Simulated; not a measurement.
Rg, configuration [Rn] 5f14 6d10 7s1 (a chosen configuration; the ground configuration is not known). Calculated with a radial shooting solver on a logarithmic mesh with Libxc functionals: scalar-relativistic Kohn-Sham, SCAN, spin-unpolarised, spherical densities, finite nucleus; meta-GGA in the generalised Kohn-Sham scheme; Fermi nuclear charge, rms radius 6.05 fm (estimated from 0.836 A^(1/3) + 0.57 fm).

Normalised radial functions P(r) = r R(r), r in bohr:

r               7s
0.0007172   0.0411
0.0009797   0.0475
0.001338    0.0540
0.001829    0.0597
0.002498    0.0636
0.003413    0.0638
0.004662    0.0582
0.00637     0.0439
0.008702    0.0187
0.01189    -0.0170
0.01624    -0.0572
0.02219    -0.0869
0.03031    -0.0826
0.04141    -0.0258
0.05657     0.0681
0.07729     0.1258
0.1056      0.0572
0.1442     -0.1094
0.1971     -0.1591
0.2692      0.0463
0.3649      0.2356
0.4985      0.0501
0.681      -0.3006
0.9303     -0.2675
1.271       0.1986
1.736       0.6291
2.372       0.7147
3.241       0.5024
4.427       0.2364
6.048       0.0715
8.263       0.0126

7s: eigenvalue -8.723 eV, 6 radial nodes at r = 0.0103, 0.0454, 0.118, 0.255, 0.520, 1.13 bohr, <r> = 2.55 bohr, 90 % of the charge inside 3.75 bohr.

Timing: the run behind this took 0.1 s of wall time on one thread (processor not recorded).
